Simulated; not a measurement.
Reaction (ligand exchange at a Ga–S bond): `[SiH3]C[S][GaH2]` + PH₃ → `[PH2][GaH2]` + `[SiH3]CS`

Computed with an electronic-structure code on PBE0-D4/def2-TZVP structures; ΔE is electronic, products minus reactants. CCSD(T)/CBS is the MP2 limit (def2-TZVPP, def2-QZVPP) plus CCSD(T) − MP2 in def2-TZVPP, frozen cores. This one scheme is used for every species. Functionals use def2-TZVPP. HSE06 is defined as in plane-wave codes. For Ga outer-core shells are correlated without core-valence functions, which leaves a few kJ/mol of doubt a bond. Scalar relativity is left out up to krypton. One conformer a species, not always the lowest.

(1) Is it downhill or uphill in electronic energy at CCSD(T)/CBS, and by how much? (Estimate.)

(2) What do these levels give: r2SCAN-D4, r2SCANh-D4, B2PLYP, r2SCAN, PBE0, r2SCANh, HSE06, CAM-B3LYP, HF/def2-SVP, CCSD(T)/def2-SVP, MP2/def2-QZVPP, MP2/CBS(def2)? (Best estimate.)

Largest T1 diagnostic among the species: 0.014.

## Answers

(1) The calculation gave: Uphill: ΔE = +54.5 kJ/mol.

(2) The program gave: r2SCAN-D4 52.3, r2SCANh-D4 51.9, B2PLYP 51.5, r2SCAN 51.1, PBE0 45.7, r2SCANh 50.5, HSE06 45.8, CAM-B3LYP 49.2, HF/def2-SVP 53.6, CCSD(T)/def2-SVP 59.4, MP2/def2-QZVPP 56.3, MP2/CBS(def2) 57.0 kJ/mol.

The D4 term adds +7.0 kJ/mol with B3LYP and +3.9 kJ/mol with PBE0; it sums over pairs of atoms, weighted by their polarisabilities, and B3LYP, whose exchange is more repulsive, gets the larger term. At CCSD(T), def2-SVP lies +4.9 kJ/mol from the extrapolated value and def2-TZVPP −1.1 kJ/mol. Leaving LDA and LC-ωPBE aside and taking each functional with its dispersion term where it has one, the values, not all of them listed here, spread over 6.5 kJ/mol, from HSE06-D4 to BHLYP-D4. LDA lies +4.5 kJ/mol from PBE without D4.

B3LYP here is the variant with VWN-RPA as its local correlation; programs differ in this.

Wall-clock times of runs on species here (4 to 11 atoms): CCSD(T)/def2-SVP single point (4 runs), 0.2 to 10 s each on 2 threads; BHLYP-D4/def2-TZVPP single point (4 runs), 0.65 to 6 s each on 2 threads; MP2/def2-QZVPP single point (3 runs), 15 to 20 s each on 2 threads, plus one NVIDIA H100 GPU for one of the runs; PBE0-D4/def2-TZVP vibrational analysis (3 runs), 8.5 to 99 s each on 2 threads. They ran on various AMD EPYC and Arm Neoverse processors (where recorded). Some hosts and some GPUs were shared, so the times are rough. The program was a development build.
